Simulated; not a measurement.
The numbers below are computed, except where a source is named.
Species: the rhodium ion Rh+. Configuration: [Ar] 3d10 4s2 4p5.75 4d8 5s0.25 (fractional occupations, a model configuration).

Code: a radial shooting solver on a logarithmic mesh with Libxc functionals. Model: scalar-relativistic Kohn-Sham, PBE, spin-polarised, spherical densities, finite nucleus; open shells are filled with parallel spins first (spin-orbit coupling, left out, can overturn this in heavy ions); Fermi nuclear charge, rms radius 4.4945 fm.

Energy parts (hartree):
part                        energy
total                  -4783.35273
kinetic                 4953.73750
electron-nucleus      -11531.47946
Hartree                 1932.67938
exchange-correlation    -138.29015

Orbitals (lengths in bohr, moments of r in powers of bohr; r(90%) holds 90 % of the orbital's charge):
orbital  occ.  eigenvalue (hartree)  r(90%)      <r>
1s up       1             -846.9798  0.0585  0.03263
1s down     1             -846.9778  0.0585  0.03263
2s up       1             -123.0856   0.219   0.1419
2s down     1             -123.0732   0.219   0.1419
2p up       3             -110.3469   0.201   0.1237
2p down     3             -110.3366   0.201   0.1237
3s up       1             -22.27478   0.576   0.3907
3s down     1             -22.26704   0.576   0.3906
3p up       3             -18.08677   0.588   0.3905
3p down     3             -18.07795   0.588   0.3904
3d up       5             -11.39045   0.588   0.3704
3d down     5             -11.37784   0.588   0.3703
4s up       1              -3.38966    1.42   0.9800
4s down     1              -3.33003    1.42   0.9787
4p up       3              -2.21031    1.60    1.080
4p down  2.75              -2.14865    1.60    1.079
4d up       5              -0.56031    2.42    1.509
4d down     3              -0.50165    2.48    1.533
5s up    0.25              -0.42316    4.31    2.910
5s down     0              -0.39172    4.41    2.974

The highest occupied level is 5s up at -11.515 eV. The electron density at the nucleus is 1.238e+05 e/bohr^3 (large components only). Spin moment in Bohr magnetons: 2.5. The spin density at the nucleus is 3.369 e/bohr^3 (1s -0.155, 2s -0.552, 3s 0.323, 4s -1.107, 5s 4.859).

The calculation behind this took 0.26 s of wall time on one thread (processor not recorded).
